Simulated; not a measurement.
## Nudged elastic band run: CH$_{4}$F$_{2}$Si

Input file:

```yaml
crystal:
  periodic: [false, false, false]
  atoms:
    - { symbol: Si, position_ang: [0.193983, -0.032244, 0.382095] }
    - { symbol: H, position_ang: [-0.308183, -0.289852, 1.765015] }
    - { symbol: C, position_ang: [2.041522, 0.025323, 0.199915] }
    - { symbol: H, position_ang: [2.494493, -0.940389, 0.501545] }
    - { symbol: H, position_ang: [2.321284, 0.226856, -0.853157] }
    - { symbol: H, position_ang: [2.475099, 0.824802, 0.833635] }
    - { symbol: F, position_ang: [-0.447957, 1.381148, -0.122022] }
    - { symbol: F, position_ang: [-0.412239, -1.195644, -0.588826] }
basis:
  gaussian: { orbitals: def2-SVP }
hamiltonian:
  xc: pbe
  dispersion: d4
neb:
  order_check: false
  images: 5
  f_tol: 0.05
  max_iterations: 60
  final_atoms:
    - { symbol: Si, position_ang: [-1.09472688, -0.11922858, 0.00501531] }
    - { symbol: H, position_ang: [1.60175693, 0.0994884, 1.76657878] }
    - { symbol: C, position_ang: [2.12847596, 0.08250186, 0.79220917] }
    - { symbol: H, position_ang: [1.91079077, -0.86468615, 0.26388522] }
    - { symbol: H, position_ang: [1.7997528, 0.93745563, 0.17228989] }
    - { symbol: H, position_ang: [3.21739327, 0.15986806, 0.97194074] }
    - { symbol: F, position_ang: [-0.66745767, 1.11533735, -0.99966019] }
    - { symbol: F, position_ang: [-0.53798318, -1.41073657, -0.85405892] }
  initial_path:
    images:
      - { positions_ang: [[0.193983, -0.032244, 0.382095], [-0.308183, -0.289852, 1.765015], [2.041522, 0.025323, 0.199915], [2.494493, -0.940389, 0.501545], [2.321284, 0.226856, -0.853157], [2.475099, 0.824802, 0.833635], [-0.447957, 1.381148, -0.122022], [-0.412239, -1.195644, -0.588826]] }
      - { positions_ang: [[0.12866625, -0.02664625, 0.25751443], [0.06295663, -0.1961512, 1.66295706], [2.02932313, 0.0215857, 0.30492257], [2.45234468, -0.96893755, 0.46090073], [2.22660301, 0.3333518, -0.72164278], [2.53491377, 0.72989851, 0.97087675], [-0.55713248, 1.34478925, -0.25126329], [-0.51967298, -1.23789025, -0.56606546]] }
      - { positions_ang: [[0.0633495, -0.0210485, 0.13293385], [0.43409625, -0.1024504, 1.56089912], [2.01712425, 0.0178484, 0.40993015], [2.41019637, -0.99748609, 0.42025646], [2.13192202, 0.43984759, -0.59012857], [2.59472855, 0.63499501, 1.1081185], [-0.66630797, 1.3084305, -0.38050459], [-0.62710697, -1.2801365, -0.54330493]] }
      - { positions_ang: [[-0.00196726, -0.01545075, 0.00835328], [0.80523588, -0.00874961, 1.45884118], [2.00492538, 0.01411109, 0.51493772], [2.36804805, -1.02603464, 0.37961219], [2.03724103, 0.54634339, -0.45861435], [2.65454332, 0.54009152, 1.24536025], [-0.77548345, 1.27207174, -0.50974588], [-0.73454095, -1.32238275, -0.52054439]] }
      - { positions_ang: [[-0.36622046, -0.05004336, 0.00724062], [1.0707429, 0.02732973, 1.56142038], [2.04610891, 0.03690802, 0.60736154], [2.21562896, -0.97225181, 0.34103653], [1.95807829, 0.67671414, -0.24831294], [2.84215997, 0.41335036, 1.15422042], [-0.73947486, 1.21982695, -0.67305065], [-0.66902169, -1.35183403, -0.6317159]] }
      - { positions_ang: [[-0.73047367, -0.08463597, 0.00612797], [1.33624991, 0.06340906, 1.66399958], [2.08729243, 0.05970494, 0.69978535], [2.06320986, -0.91846898, 0.30246087], [1.87891555, 0.80708489, -0.03801153], [3.02977662, 0.28660921, 1.06308058], [-0.70346627, 1.16758215, -0.83635542], [-0.60350243, -1.3812853, -0.74288741]] }
      - { positions_ang: [[-1.09472688, -0.11922858, 0.00501531], [1.60175693, 0.0994884, 1.76657878], [2.12847596, 0.08250186, 0.79220917], [1.91079077, -0.86468615, 0.26388522], [1.7997528, 0.93745563, 0.17228989], [3.21739327, 0.15986806, 0.97194074], [-0.66745767, 1.11533735, -0.99966019], [-0.53798318, -1.41073657, -0.85405892]] }
```

Run as:

```bash
$ dft run input.yaml --threads 1 --pin off --max-ram 2048MiB --backend cpu --events-out ev --progress --plain --runs-dir out
```

Output, in part (warnings, iteration lines, the closing report on the highest movable image, with atoms numbered from 0):

```
NEB end point (image 0): max|allowed force component| = 2.951e-2 eV/Å (the criterion of neb.relax_end_points is 1.000e-2)
NEB end point (image 6): max|allowed force component| = 1.103e-2 eV/Å (the criterion of neb.relax_end_points is 1.000e-2)
NEB iter   1: max|band force component| = 8.965e0 eV/Å  barrier→ = 5.6912 eV  barrier← = 4.3626 eV  Δτ_max = 0.1905 Å  (199 SCF iters)
NEB iter   2: max|band force component| = 6.444e0 eV/Å  barrier→ = 3.8677 eV  barrier← = 2.5391 eV  Δτ_max = 0.1950 Å  (159 SCF iters)
NEB iter   3: max|band force component| = 2.503e0 eV/Å  barrier→ = 3.5255 eV  barrier← = 2.1969 eV  Δτ_max = 0.1950 Å  (153 SCF iters)
NEB iter   4: max|band force component| = 1.881e0 eV/Å  barrier→ = 3.5641 eV  barrier← = 2.2356 eV  Δτ_max = 0.1967 Å  (150 SCF iters)
NEB iter   5: max|band force component| = 7.080e-1 eV/Å  barrier→ = 3.3748 eV  barrier← = 2.0462 eV  Δτ_max = 0.1346 Å  (151 SCF iters)
NEB iter   6: max|band force component| = 1.410e0 eV/Å  barrier→ = 3.3434 eV  barrier← = 2.0148 eV  CI = image 3  Δτ_max = 0.1971 Å  (148 SCF iters)
NEB iter   7: max|band force component| = 1.042e0 eV/Å  barrier→ = 3.4784 eV  barrier← = 2.1498 eV  CI = image 3  Δτ_max = 0.0579 Å  (148 SCF iters)
NEB iter   8: max|band force component| = 2.175e-1 eV/Å  barrier→ = 3.4683 eV  barrier← = 2.1397 eV  CI = image 3  Δτ_max = 0.0200 Å  (142 SCF iters)
NEB iter   9: max|band force component| = 8.430e-2 eV/Å  barrier→ = 3.4667 eV  barrier← = 2.1381 eV  CI = image 3  Δτ_max = 0.0179 Å  (137 SCF iters)
NEB iter  10: max|band force component| = 7.126e-2 eV/Å  barrier→ = 3.4662 eV  barrier← = 2.1376 eV  CI = image 3  Δτ_max = 0.0119 Å  (131 SCF iters)
NEB iter  11: max|band force component| = 2.512e-2 eV/Å  barrier→ = 3.4659 eV  barrier← = 2.1373 eV  CI = image 3  Δτ_max = 0.0000 Å  (271 SCF iters)
Total energy: -14395.33011647 eV, -529.0186242749 hartree
Atom 0 at    -0.249550    -0.021738     0.408372 Å, force    -0.010665     0.005879    -0.018434 eV/Å
Atom 1 at     0.718095     0.033088     1.552728 Å, force     0.007058    -0.006033     0.007029 eV/Å
Atom 2 at     1.922534     0.001745     0.401453 Å, force    -0.007159    -0.013171     0.012906 eV/Å
Atom 3 at     2.238725    -1.045088     0.233326 Å, force     0.002528     0.003723    -0.001776 eV/Å
Atom 4 at     1.941310     0.613888    -0.525936 Å, force     0.007342     0.002817    -0.011069 eV/Å
Atom 5 at     2.553525     0.493445     1.167775 Å, force    -0.001184     0.007632    -0.002273 eV/Å
Atom 6 at    -0.422091     1.279622    -0.577649 Å, force     0.002091    -0.025261     0.008071 eV/Å
Atom 7 at    -0.344546    -1.354962    -0.541870 Å, force    -0.000010     0.024413     0.005546 eV/Å
Dipole moment:     0.286759     0.016561     0.266938 e Å
```

The run converged. Neighbouring images differ by up to 2.4 eV, so the band resolves the path poorly. A vibrational analysis at the climbing image gives one clearly imaginary mode, 1272i cm⁻¹: a first-order saddle point. The orbitals stay closed-shell, which can raise the energy where a bond breaks towards radicals; this wasn't checked here.

Final band (atoms are numbered from 1 in the order of the input):

```tsv
image	path coordinate (Å)	energy (kcal/mol)	Si1–H2 (Å)	Si1–C3 (Å)	H2–C3 (Å)
0	0.00	0.0	1.49	1.86	2.84
1	0.68	0.5	1.49	1.86	2.80
2	1.36	24.0	1.46	1.85	2.24
3	2.03	79.9	1.50	2.17	1.67
4	2.81	35.1	2.03	2.73	1.14
5	3.58	30.9	2.73	3.24	1.11
6	4.35	30.6	3.23	3.32	1.11
```

Time of the run: 100 s on 1 thread of Arm Neoverse V2, on a shared host, peak memory 0.14 GiB.
